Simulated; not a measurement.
Reaction (cleavage of the Si–Si bond): `OP[SiH2][SiH3]` + `CCN` → `CCN[SiH3]` + `OP[SiH3]`

Gas-phase electronic energies from the program, PBE0-D4/def2-TZVP geometries. CCSD(T)/CBS adds triple-zeta CCSD(T) − MP2 to the extrapolated MP2 energy (def2 sets, frozen cores). DFT in def2-TZVPP. One conformer a species, not always the lowest.

`OP[SiH2][SiH3]`:

Cartesian coordinates in Å:
```
O 2.753 0.725 -0.744
P 1.157 0.649 -1.212
Si 0.293 -0.554 0.496
Si -2.038 -0.349 0.394
H 3.313 0.628 -1.519
H 0.698 1.881 -0.660
H 0.797 -0.093 1.820
H 0.679 -1.980 0.312
H -2.544 -0.862 -0.907
H -2.434 1.079 0.528
H -2.673 -1.124 1.493
```

`CCN`:

Z-matrix (Å, degrees):
```
C
C 1 1.521
H 1 1.094 2 110.9
H 1 1.094 2 111.5 3 120.1
H 1 1.094 2 110.9 3 -119.7
N 2 1.454 1 115.8 3 59.8
H 2 1.095 1 109.6 3 -178.0
H 2 1.095 1 109.6 3 -62.3
H 6 1.013 2 110.3 1 -58.7
H 6 1.013 2 110.3 1 58.7
```

`CCN[SiH3]`:

Cartesian coordinates in Å:
```
C 1.105 0.537 -1.533
C 0.350 0.709 -0.229
N 0.042 -0.565 0.390
Si -1.328 -0.830 1.386
H 0.525 -0.062 -2.238
H 1.322 1.505 -1.990
H 2.060 0.029 -1.364
H -0.597 1.225 -0.424
H 0.923 1.365 0.442
H 0.855 -1.143 0.539
H -1.371 -2.280 1.709
H -2.547 -0.418 0.638
H -1.341 -0.072 2.675
```

`OP[SiH3]`:

Z-matrix (Å, degrees):
```
Si
P 1 2.260
H 1 1.487 2 112.7
H 1 1.486 2 109.2 3 -121.7
H 1 1.488 2 106.5 3 120.4
O 2 1.666 1 99.0 3 45.3
H 2 1.427 1 92.7 3 -54.8
H 6 0.960 2 109.1 1 143.7
```

CCSD(T)/CBS gives -38.7 kJ/mol.

Question: Another level gave -38.5 kJ/mol. Which?
A. PBE0-D4/def2-TZVPP
B. PBE-D4/def2-TZVPP
C. SCS-MP2/def2-TZVPP
D. ωB97X-V/def2-TZVPP

Answer: D. ωB97X-V -38.5, PBE0-D4 -25.5, SCS-MP2/def2-TZVPP -49.6, PBE-D4 -19.8 kJ/mol.

Largest T1 diagnostic among the species: 0.014.

In def2-TZVPP, CCSD(T) changes the Hartree–Fock value by +17.6 kJ/mol (the triples alone add +2.7 kJ/mol) and MP2 changes it by +10.0 kJ/mol. From PBE to PBE0 (25 % exact exchange), in def2-TZVPP and without D4, ΔE moves by −5.8 kJ/mol.

CCSD(T)/CBS has its own doubt, a few kJ/mol and more with outer-core shells, so smaller differences from it don't rank the levels.

Wall times of runs on species here (8 to 13 atoms): PBE-D4/def2-TZVPP single point (4 runs), 1.2 to 9.5 s each; PBE0-D4/def2-TZVPP single point (4 runs), 1.2 to 10 s each; wB97X-V/def2-TZVPP single point (4 runs), 3.1 to 18 s each; PBE0-D4/def2-TZVP relaxation (4 runs), 7.5 s to 1.7 min each; CCSD(T)/def2-TZVPP single point (4 runs), 19 s to 4.1 min each; PBE0-D4/def2-TZVP vibrational analysis (3 runs), 47 s to 5 min each. They ran on 2 to 4 threads of various AMD EPYC and Intel Xeon processors (where recorded). Some hosts were shared, so the times are rough. The program was a development build.
